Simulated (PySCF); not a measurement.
An unknown is described by computed data only.

Formula: C3H7Ga.

| Item | Value |
| --- | --- |
| Triplet | lowest triplet excitation (Tamm–Dancoff): 4.42 eV [TDA B3LYP/def2-SVPD] |
| UV, strongest line | among the 10 lowest singlet transitions: S6 at 7.42 eV (167 nm, f = 0.170) [TDDFT B3LYP/def2-SVPD] |
| Polarisability | 65.6 au [B3LYP/def2-SVPD] |
| XPS | C1s 290.0, C1s 290.6 (×2) eV [ΔSCF SCAN, pcX-2 on the ionised atom, pcseg-1 elsewhere, spin-free X2C] |
| 13C NMR | chemical shifts (computed TMS as zero) by class: 5.4 (1 C), 3.5 (2 C) ppm [GIAO PBE0/pcSseg-1] |
| UV, first state | lowest singlet excitation: 4.70 eV (264 nm, f = 0.002) [TDDFT B3LYP/def2-SVPD] |
| Valence photoelectron | vertical ionisation energy: 9.64 eV [ΔSCF B3LYP/def2-SVPD] |
| Rotational structure | rotational constants A, B, C: 14.858, 2.461, 2.399 GHz [PBE0-D3(BJ)/def2-SVP] |
| 1H NMR | chemical shifts (computed TMS as zero) by class: 5.91 (2 H), 0.86 (2 H), 0.61 (2 H), 0.15 (1 H) ppm [GIAO PBE0/pcSseg-1] |

Electronic properties: PySCF, gas phase, density fitting. Levels stand in brackets. One conformer (not necessarily the lowest) at the PBE0-D3(BJ)/def2-SVP geometry, without solvent, vibrations or thermal averaging. The calculation (core ionisation apart) is non-relativistic and has no spin–orbit coupling, an omission that weighs most on gallium. Each NMR value is the plain mean over a class of atoms that symmetry, rotation or inversion makes alike.

Question: Give a SMILES that accounts for the data.

Answer: Numbering: `[GaH2:1][CH:2]1[CH2:3][CH2:4]1`. 3 carbons fall into 2 classes; from least to most shielded: three-membered-ring carbon [C2] (5.4 ppm), three-membered-ring carbon [C3/C4] (3.5 ppm, 2 C). Hydrogen classes from least to most shielded: 2 H on a gallium bonded to C and 2 H, Ga1 (5.91 ppm, a mean of values up to 0.8 ppm apart in this geometry), 2 H on 2 three-membered-ring carbons, C3/C4 (0.86 ppm), 2 H on 2 three-membered-ring carbons, C3/C4 (0.61 ppm), 1 H on a three-membered-ring carbon, C2 (0.15 ppm). The core levels belong to: C1s 290.0 eV, three-membered-ring carbon [C2]; C1s 290.6 eV, three-membered-ring carbon [C3/C4]. No core level of Ga was computed. S1 is mainly HOMO→LUMO (weight 0.99); the largest Löwdin shares of the orbital it empties are 0.29 on a three-membered-ring carbon, 0.20 on the gallium bonded to C and 2 H and 0.15 on each of 2 atoms of one kind (three-membered-ring carbon), of the orbital it fills 0.62 on the gallium bonded to C and 2 H, 0.10 on each of 2 atoms of one kind (hydrogen on gallium) and 0.09 on a three-membered-ring carbon. The optimised geometry has point group Cs and is an asymmetric top. Structure: `C1[CH]([GaH2])C1`. Computed isomers that give other values at the same levels: `C=C[CH2][GaH2]` (13C chemical shifts (computed TMS as zero) by class: 146.7 (1 C), 117.3 (1 C), 32.7 (1 C) ppm); `C=[C](C)[GaH2]` (core binding energies: C1s 290.0, C1s 290.1, C1s 290.7 eV). The assignments are read from this structure; whether some other isomer fits the data as well wasn't checked. NMR values of atoms bound to Ga lack the spin–orbit term that these neighbours bring.

Cost: 6 timed runs behind this (inputs of 11 atoms) took 9.8 to 87 s of wall time each (median 17 s), on one thread (processor not recorded). Among them: PBE0/pcSseg-1 NMR shielding (2 runs), 9.8 to 13 s each; PBE0-D3(BJ)/def2-SVP geometry optimisation, 20 s; TDDFT B3LYP/def2-SVPD, 87 s. This isn't a like-for-like benchmark.
